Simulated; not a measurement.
Reactions of `O[SiH2][SiH2]Cl`.

Computed with an electronic-structure code on PBE0-D4/def2-TZVP structures; ΔE is electronic, products minus reactants. CCSD(T)/CBS adds triple-zeta CCSD(T) − MP2 to the extrapolated MP2 energy (def2 sets, frozen cores). This one scheme is used for every species, atoms too. DFT in def2-TZVPP. B3LYP here is the variant with VWN-RPA as its local correlation; programs differ in this. No spin–orbit coupling; open shells (•) take unrestricted orbitals. Spin–orbit coupling would lower the free atoms: a little for Cl. For Ge outer-core shells are correlated without core-valence functions, so the limit isn't a true one: a few kJ/mol of doubt a bond, and 10 to 20 or more in all where bonds break to atoms. Scalar relativity is left out up to krypton. Each species was taken in one conformer, which may not be the lowest.

```tsv
reaction	CCSD(T)/CBS(def2) (kJ/mol)
`O[SiH2][SiH2]Cl` + `N[SiH3]` → `[SiH3]N[SiH2][SiH2]Cl` + H₂O	24
`O[SiH2][SiH2]Cl` + CH₃OH → `CO[SiH2][SiH2]Cl` + H₂O	-5
`O[SiH2][SiH2]Cl` + `PS` → `O[SiH2]PS` + `[SiH3]Cl`	?
`O[SiH2][SiH2]Cl` + H–F → `F[SiH2][SiH2]Cl` + H₂O	-39
`O[SiH2][SiH2]Cl` + `CN[SiH2]O` → `CN([SiH2]O)[SiH2]Cl` + silanol	-74
`O[SiH2][SiH2]Cl` → Cl• + `O[SiH2][SiH2]`•	457
`O[SiH2][SiH2]Cl` + `[SH][GeH3]` → `O[SiH2][S][GeH3]` + `[SiH3]Cl`	?
`O[SiH2][SiH2]Cl` + PH₃ → `O[SiH2][SiH2]P` + HCl	67
`O[SiH2][SiH2]Cl` → `O[SiH]` + `[SiH3]Cl`	?
`O[SiH2][SiH2]Cl` + `N#C[Si](F)(Cl)Cl` → `O[SiH2][SiH](Cl)Cl` + `N#C[SiH](F)Cl`	-6
```

Q: Fill in the missing values. (Estimate.)

A: The calculation gave: `O[SiH2][SiH2]Cl` + `PS` → `O[SiH2]PS` + `[SiH3]Cl`: -32.5 kJ/mol; `O[SiH2][SiH2]Cl` + `[SH][GeH3]` → `O[SiH2][S][GeH3]` + `[SiH3]Cl`: -82.7 kJ/mol; `O[SiH2][SiH2]Cl` → `O[SiH]` + `[SiH3]Cl`: +176.6 kJ/mol.

Largest T1 diagnostic: 0.016, for `O[SiH]`.

Wall-clock times of runs on species here (2 to 14 atoms): PBE0-D4/def2-TZVPP single point (24 runs), 0.15 to 10 s each on 2 to 4 threads, plus one NVIDIA H100 GPU for one of the runs; PBE0-D4/def2-TZVP vibrational analysis (20 runs), 0.8 s to 4 min each on 2 to 4 threads. They ran on various AMD EPYC, Arm Neoverse and Intel Xeon processors (where recorded). Some hosts and some GPUs were shared, and the program was a development build.
